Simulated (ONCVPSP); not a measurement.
# PBE ONCV dataset for lanthanum, scalar-relativistic all-electron reference.

Input for ONCVPSP 4.0.1:

```
# ATOM AND REFERENCE CONFIGURATION
# atsym  z   nc   nv     iexc    psfile
  La 57.00    9    4        4      upf
#
#   n    l    f
    1    0    2.00
    2    0    2.00
    2    1    6.00
    3    0    2.00
    3    1    6.00
    3    2   10.00
    4    0    2.00
    4    1    6.00
    4    2   10.00
    5    0    2.00
    5    1    6.00
    5    2    1.00
    6    0    2.00
#
# PSEUDOPOTENTIAL AND OPTIMIZATION
# lmax
    3
#
#   l,   rc,      ep,       ncon, nbas, qcut
    0    2.05    0.00    4    7    6.10
    1    2.95    0.00    5    9    4.90
    2    4.00    0.00    4    8    4.70
    3    3.80    0.32    4    7    2.60
#
# LOCAL POTENTIAL
# lloc, lpopt,  rc(5),   dvloc0
    4    4    1.40    3.00
#
# VANDERBILT-KLEINMAN-BYLANDER PROJECTORs
# l, nproj, debl
    0    2    0.90
    1    2    3.20
    2    2    3.70
    3    1    2.00
#
# MODEL CORE CHARGE
# icmod, fcfact, rcfact
    0    0.00    0.00
#
# LOG DERIVATIVE ANALYSIS
# epsh1, epsh2, depsh
   -3.00    5.00    0.02
#
# OUTPUT GRID
# rlmax, drl
    6.00    0.01
#
# TEST CONFIGURATIONS
# ncnf
    4
# nvcnf
#   n    l    f
    4
    5    0    2.00
    5    1    6.00
    5    2    1.00
    6    0    1.00
#
    4
    5    0    2.00
    5    1    6.00
    5    2    1.00
    6    0    0.00
#
    4
    5    0    2.00
    5    1    6.00
    5    2    0.00
    6    0    0.00
#
    4
    5    0    2.00
    5    1    6.00
    5    2    1.50
    6    0    1.50
#
```

Command:

```bash
oncvpsp.x < La.dat > La.out
```

The program printed (shortened: citation, most of the input echo, consistency checks and plot data are left out):

```
ONCVPSP  (Optimized Norm-Conservinng Vanderbilt PSeudopotential)
scalar-relativistic version 4.0.1

#   n    l    f        energy (Ha)
    1    0    2.00    -1.4241312E+03
    2    0    2.00    -2.2670674E+02
    2    1    6.00    -2.0317999E+02
    3    0    2.00    -4.8489974E+01
    3    1    6.00    -4.0978394E+01
    3    2   10.00    -3.0189826E+01
    4    0    2.00    -9.7921650E+00
    4    1    6.00    -7.3497849E+00
    4    2   10.00    -3.8163526E+00
    5    0    2.00    -1.4304383E+00
    5    1    6.00    -8.2320022E-01
    5    2    1.00    -1.1356961E-01
    6    0    2.00    -1.3522399E-01

Reference configufation results
  iterations    25
  all-electron total energy (Ha)   -8.49328529D+03

Begin loop to  construct optimized pseudo wave functions
and semi-local pseudopoentials for all angular momenta

Calculating optimized projector #   1

 for l=   0

    Fraction of norm inside rc  0.842537
    Optimizing pswf for qcut=   6.09 a_B^-1,  ecut=  18.55 Ha
    Residual kinetic energy error=  1.27D-06 Ha
 ERROR pspot:  first pseudo wave function has node,          program will stop
 ERROR pspot: try changing psp parameters for this l
```

The run stopped because the optimised pseudo-wave of the first projector has a node, so the radial equation cannot be inverted for a potential.

The run took about 0.22 s on one core of a shared server CPU.
